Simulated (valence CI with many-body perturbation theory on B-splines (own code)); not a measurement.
# Mc¹⁰⁺: E2, M1 decay

Level of theory: relativistic CI+MBPT: five valence electrons over a frozen Dirac-Fock core [Rn] 5f14, radial functions for each j: 7 s, 7 p, 8 d, 6 f, 4 g, 1 h, with the one-electron correlation potential Σ1, the two-electron term Σ2, the three-electron term Σ3, Breit, model QED; selected CI, second order for the rest, scaled by the run's own slope (own B-spline code, finite nucleus).

No measured levels were compared; by estimate terms of the open shell hold to 2 to 4 % of their energy, and close levels can change places. Among the levels kept, up to 1300 cm⁻¹ of a level comes from second order outside the variational space, and about a tenth of that is noise between levels of different J, which matters for small intervals. Excitations out of the core, of the other parity, are not computed and may begin above about 43.4 eV (a cautious bound); beyond it only levels of the ground parity were kept, without lifetimes. The start configuration was taken from a lighter ion of the sequence.

Lines 1 to 50 of 120 in falling wavelength, among levels below 350250 cm⁻¹, chosen from the decays that carry over 1 % of a level's rate. Wavelengths and rates use the calculated energies, so an error of 2000 cm⁻¹ moves a line at 28320 Å by 57 % and its rate by three times that or more. Electric multipoles are in the length gauge, E1 and E2 with the static RPA response of the core. S is in atomic units (e²a₀⁴ for E2 and M2, e²a₀⁶ for E3), for M1 in squared Bohr magnetons. Weak lines are less certain than strong ones. Lines between different terms over intervals too small for the method are left out, as are lines whose strength nearly cancels.

Levels are named by their leading jj configuration (3d3/2^4 stands for four electrons in 3d with j = 3/2), which in mixed levels can hold well under half, so a name can repeat and another be missing. Letters in brackets count levels of one name in rising energy.

```
λ vac (Å)                        Upper                        Lower  Type   A (s⁻¹)  S (a.u.)
    28320      (6d3/2^3 6d5/2^2) J=9/2     (6d3/2^3 6d5/2^2) J=11/2    M1  4.15e-01  3.49e+00
    26900     (6d3/2^3 6d5/2^2) J=11/2  (6d3/2^3 6d5/2^2) J=7/2 [a]    E2  2.98e-07  4.50e-02
    15920  (6d3/2^3 6d5/2^2) J=7/2 [b]  (6d3/2^3 6d5/2^2) J=5/2 [b]    M1  1.72e+00  2.05e+00
    13800      (6d3/2^3 6d5/2^2) J=9/2  (6d3/2^3 6d5/2^2) J=7/2 [a]    M1  4.27e+00  4.15e+00
    12700  (6d3/2^3 6d5/2^2) J=5/2 [b]  (6d3/2^3 6d5/2^2) J=3/2 [a]    M1  4.41e+00  2.01e+00
    10430      (6d3/2^3 6d5/2^2) J=1/2  (6d3/2^3 6d5/2^2) J=3/2 [a]    M1  2.29e+01  1.92e+00
     7628  (6d3/2^3 6d5/2^2) J=7/2 [a]  (6d3/2^3 6d5/2^2) J=5/2 [a]    M1  2.32e+01  3.05e+00
     6542  (6d3/2^3 6d5/2^2) J=7/2 [b]  (6d3/2^3 6d5/2^2) J=7/2 [a]    M1  7.83e+00  6.50e-01
     5990  (6d3/2^2 6d5/2^3) J=1/2 [b]  (6d3/2^2 6d5/2^3) J=3/2 [a]    M1  4.66e+01  7.43e-01
     5675  (6d3/2^2 6d5/2^3) J=7/2 [b]  (6d3/2^2 6d5/2^3) J=7/2 [a]    M1  1.54e+01  8.37e-01
     5515  (6d3/2^2 6d5/2^3) J=9/2 [c]  (6d3/2^2 6d5/2^3) J=9/2 [b]    M1  4.00e+01  2.49e+00
     5409  (6d3/2^3 6d5/2^2) J=3/2 [b]      (6d3/2^3 6d5/2^2) J=1/2    M1  7.26e+00  1.70e-01
     4949  (6d3/2^3 6d5/2^2) J=3/2 [b]  (6d3/2^3 6d5/2^2) J=5/2 [b]    M1  2.10e+01  3.78e-01
     4755  (6d3/2^2 6d5/2^3) J=1/2 [a]  (6d3/2^3 6d5/2^2) J=3/2 [b]    M1  8.65e+01  6.90e-01
     4522  (6d3/2^3 6d5/2^2) J=5/2 [b]  (6d3/2^3 6d5/2^2) J=5/2 [a]    M1  1.08e+02  2.21e+00
     4357  (6d3/2^2 6d5/2^3) J=3/2 [c]  (6d3/2^2 6d5/2^3) J=1/2 [b]    M1  3.06e+01  3.76e-01
     4060  (6d3/2^2 6d5/2^3) J=3/2 [a]  (6d3/2^3 6d5/2^2) J=3/2 [b]    M1  5.61e+01  5.57e-01
     3940  (6d3/2^2 6d5/2^3) J=5/2 [b]  (6d3/2^3 6d5/2^2) J=3/2 [b]    M1  7.38e+01  1.00e+00
     3561  (6d3/2^3 6d5/2^2) J=3/2 [b]  (6d3/2^3 6d5/2^2) J=3/2 [a]    M1  4.61e+01  3.09e-01
     3458  (6d3/2^2 6d5/2^3) J=3/2 [c]  (6d3/2^2 6d5/2^3) J=5/2 [c]    M1  5.34e+01  3.28e-01
     3377  (6d3/2^2 6d5/2^3) J=3/2 [b]  (6d3/2^2 6d5/2^3) J=5/2 [a]    M1  2.74e+01  1.57e-01
     2958  (6d3/2^2 6d5/2^3) J=9/2 [a]  (6d3/2^3 6d5/2^2) J=7/2 [b]    M1  2.28e+02  2.19e+00
     2828  (6d3/2^2 6d5/2^3) J=5/2 [c]  (6d3/2^3 6d5/2^2) J=3/2 [b]    M1  5.19e+02  2.61e+00
     2783  (6d3/2^2 6d5/2^3) J=5/2 [a]  (6d3/2^3 6d5/2^2) J=3/2 [a]    M1  6.14e+01  2.94e-01
     2756  (6d3/2^2 6d5/2^3) J=7/2 [a]  (6d3/2^3 6d5/2^2) J=5/2 [b]    M1  4.06e+02  2.52e+00
     2699  (6d3/2^2 6d5/2^3) J=5/2 [a]  (6d3/2^3 6d5/2^2) J=7/2 [a]    M1  3.08e+02  1.35e+00
     2691  (6d3/2^3 6d5/2^2) J=5/2 [a]        (6d3/2^4 6d5/2) J=5/2    M1  1.90e+03  8.26e+00
     2629  (6d3/2^2 6d5/2^3) J=7/2 [a]      (6d3/2^3 6d5/2^2) J=9/2    M1  5.52e+02  2.98e+00
     2545  (6d3/2^2 6d5/2^3) J=5/2 [b]  (6d3/2^3 6d5/2^2) J=7/2 [b]    M1  2.71e+02  9.93e-01
     2530  (6d3/2^2 6d5/2^3) J=1/2 [a]      (6d3/2^3 6d5/2^2) J=1/2    M1  1.05e+03  1.26e+00
     2509    (6d3/2 6d5/2^4) J=5/2 [a]  (6d3/2^2 6d5/2^3) J=5/2 [b]    M1  9.59e+01  3.37e-01
     2463    (6d3/2 6d5/2^4) J=5/2 [a]  (6d3/2^2 6d5/2^3) J=3/2 [a]    M1  2.07e+02  6.90e-01
     2439     (6d3/2^2 6d5/2^3) J=11/2      (6d3/2^3 6d5/2^2) J=9/2    M1  2.63e+02  1.70e+00
     2420  (6d3/2^2 6d5/2^3) J=1/2 [b]  (6d3/2^3 6d5/2^2) J=3/2 [b]    M1  4.19e+01  4.40e-02
     2363  (6d3/2^3 6d5/2^2) J=3/2 [b]  (6d3/2^3 6d5/2^2) J=5/2 [a]    M1  4.35e+01  8.51e-02
     2319  (6d3/2^2 6d5/2^3) J=3/2 [a]      (6d3/2^3 6d5/2^2) J=1/2    M1  1.90e+02  3.52e-01
     2245     (6d3/2^2 6d5/2^3) J=11/2     (6d3/2^3 6d5/2^2) J=11/2    M1  1.49e+03  7.51e+00
     2230  (6d3/2^2 6d5/2^3) J=3/2 [a]  (6d3/2^3 6d5/2^2) J=5/2 [b]    M1  8.37e+02  1.38e+00
     2224    (6d3/2 6d5/2^4) J=5/2 [b]  (6d3/2^2 6d5/2^3) J=5/2 [b]    M1  8.30e+01  2.03e-01
     2208  (6d3/2^2 6d5/2^3) J=7/2 [a]  (6d3/2^3 6d5/2^2) J=7/2 [a]    M1  9.12e+02  2.91e+00
     2204  (6d3/2^2 6d5/2^3) J=9/2 [a]     (6d3/2^3 6d5/2^2) J=11/2    M1  5.64e+02  2.24e+00
     2194  (6d3/2^2 6d5/2^3) J=5/2 [b]  (6d3/2^3 6d5/2^2) J=5/2 [b]    M1  1.01e+03  2.38e+00
     2188    (6d3/2 6d5/2^4) J=5/2 [b]  (6d3/2^2 6d5/2^3) J=3/2 [a]    M1  3.31e+02  7.71e-01
     2102  (6d3/2^2 6d5/2^3) J=9/2 [b]  (6d3/2^3 6d5/2^2) J=7/2 [b]    M1  2.78e+02  9.56e-01
     2100  (6d3/2^2 6d5/2^3) J=7/2 [b]  (6d3/2^3 6d5/2^2) J=7/2 [b]    M1  2.23e+02  6.13e-01
     2037  (6d3/2^2 6d5/2^3) J=9/2 [a]  (6d3/2^3 6d5/2^2) J=7/2 [a]    M1  8.78e+02  2.75e+00
     2036  (6d3/2^2 6d5/2^3) J=1/2 [a]  (6d3/2^3 6d5/2^2) J=3/2 [a]    M1  1.96e+03  1.22e+00
     2035    (6d3/2 6d5/2^4) J=5/2 [a]  (6d3/2^2 6d5/2^3) J=7/2 [a]    M1  1.10e+03  2.06e+00
     2029  (6d3/2^2 6d5/2^3) J=5/2 [c]  (6d3/2^3 6d5/2^2) J=7/2 [b]    M1  8.76e+02  1.63e+00
     1993  (6d3/2^2 6d5/2^3) J=5/2 [a]  (6d3/2^3 6d5/2^2) J=5/2 [a]    M1  4.47e+03  7.87e+00
```

Time and hardware: the run behind this took 27 min of wall time on one thread of Intel Xeon at 2.3 GHz. The host was shared with other jobs, which can slow a run.
